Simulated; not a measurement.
Reactions of C₂H₉AlSi (`C[CH2][AlH][SiH3]`).

Isolated molecules relaxed with PBE0-D4/def2-TZVP; ΔE leaves out vibrations. CCSD(T)/CBS is the MP2 limit (def2-TZVPP, def2-QZVPP) plus CCSD(T) − MP2 in def2-TZVPP, frozen cores. This one scheme is used for every species. def2 core potentials past Kr. For I, In, Te outer-core shells are correlated without core-valence functions, which leaves a few kJ/mol of doubt a bond. One conformer a species, not always the lowest.

Order these by ΔE at CCSD(T)/CBS, lowest first. (An estimate is asked.)
A. `C[CH2][AlH][SiH3]` + `BC(F)CC` → `BC(F)C[SiH3]` + `C[CH2][AlH][CH3]`
B. `C[CH2][AlH][SiH3]` + `[CH3][In]([F])[I]` → `C[CH2][AlH][I]` + `[CH3][In]([F])[SiH3]`
C. `C[CH2][AlH][SiH3]` + `O[SiH](F)[SiH3]` → `C[Si](O)(F)[SiH3]` + `[CH3][AlH][SiH3]`
D. `C[CH2][AlH][SiH3]` + `CNCF` → `FCN[SiH3]` + `C[CH2][AlH][CH3]`
E. `C[CH2][AlH][SiH3]` + `CC(=N)Cl` → `C/C(Cl)=N\[SiH3]` + `C[CH2][AlH2]`
F. `C[CH2][AlH][SiH3]` + `OB(O)[TeH]` → `OB(O)[Te][SiH3]` + `C[CH2][AlH2]`
G. `C[CH2][AlH][SiH3]` + `[SiH3]OBCl` → `C[CH2][AlH][O][SiH3]` + `[SiH3]BCl`

D (-25.3 kcal/mol), C (-16.6 kcal/mol), F (-14.2 kcal/mol), B (-11.0 kcal/mol), A (-7.5 kcal/mol), E (-5.2 kcal/mol), G (+0.1 kcal/mol).

Largest T1 diagnostic: 0.014, for `[CH3][In]([F])[SiH3]`.

Wall-clock times of runs on species here: CCSD(T)/def2-TZVPP single point (20 runs), 2.2 s to 8.8 min each. They ran on 2 to 4 threads of various AMD EPYC, Arm Neoverse and Intel Xeon processors (where recorded), plus one NVIDIA H100 GPU for 2 of the runs. Some shared hosts and GPUs; development build.
